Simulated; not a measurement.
`C[SiH](F)[SiH2]O` + H–F → `C[SiH](F)[SiH2]F` + H₂O at 600 K and 1 bar (ligand exchange at the Si–O bond).

Computed with an electronic-structure code on PBE0-D4/def2-TZVP structures; ΔE is electronic, products minus reactants. CCSD(T)/CBS is the MP2 limit (def2-TZVPP, def2-QZVPP) plus CCSD(T) − MP2 in def2-TZVPP, frozen cores. This one scheme is used for every species. One conformer a species, not always the lowest.

| species | CCSD(T)/CBS energy (Eh) | H − E (kJ/mol) | S (J/(mol·K)) |
| --- | --- | --- | --- |
| `C[SiH](F)[SiH2]O` | -795.50494 | 283.8 | 494.1 |
| H–F | -100.39570 | 42.3 | 194.0 |
| `C[SiH](F)[SiH2]F` | -819.53717 | 248.9 | 476.3 |
| H₂O | -76.37941 | 76.8 | 212.8 |

H − E and S are ideal-gas, rigid-rotor, harmonic terms from PBE0-D4/def2-TZVP, for one conformer and one mirror image of each species. 1 Eh = 2625.50 kJ/mol, R = 8.31446 J/(mol·K).

Question: By hand: ΔE, ΔH, ΔS and ΔG.

Answer: ΔE = (-819.53717) + (-76.37941) − (-795.50494) − (-100.39570) = -0.01594 Eh = -41.9 kJ/mol. Δ(H − E) = 248.9 + 76.8 − 283.8 − 42.3 = -0.4, so ΔH = -42.3 kJ/mol. ΔS = 476.3 + 212.8 − 494.1 − 194.0 = 1.0 J/(mol·K). ΔG = -42.3 − 600 × (1.0)/1000 = -42.9 kJ/mol.

Question: By hand: the equilibrium constant, and the temperature at which ΔG would vanish if ΔH and ΔS stayed fixed.

Answer: log₁₀ K = −ΔG/(RT ln 10) = 3.7. ΔH and −TΔS have one sign here, so there is no such temperature.

The number of gas molecules stays the same, so ΔS is small and ΔH decides. A doubt of 5 kJ/mol in ΔE shifts log₁₀ K by 0.4 here. Other conformers and mirror images would add mixing entropy, several J/(mol·K) or more a flexible species. Modes under 60 cm⁻¹, often nearly free rotors, make the harmonic entropy too high. These are equilibria of isolated gas molecules and say nothing of rates. Largest T1 diagnostic: 0.012 (customary marks: 0.02 for closed shells, 0.045 for open ones).

ΔS is within the doubt of such terms, so its sign, and with it that verdict, could turn.

Wall times of runs on species here (2 to 12 atoms): CCSD(T)/def2-QZVPP single point (2 runs), 0.75 to 1.4 s each on 2 threads; PBE0-D4/def2-TZVPP single point (4 runs), 0.15 to 9.1 s each on 2 to 4 threads; PBE0-D4/def2-TZVP relaxation (4 runs), 0.76 to 82 s each on 2 to 4 threads; MP2/def2-QZVPP single point (2 runs), 20 to 74 s each on 4 threads; PBE0-D4/def2-TZVP vibrational analysis (4 runs), 0.8 s to 11 min each on 2 to 4 threads; CCSD(T)/def2-TZVPP single point (4 runs), 0.25 s to 7.3 min each on 2 to 4 threads. The processor was Arm Neoverse V1 (where recorded). Some hosts were shared with other jobs. The program was a development build.
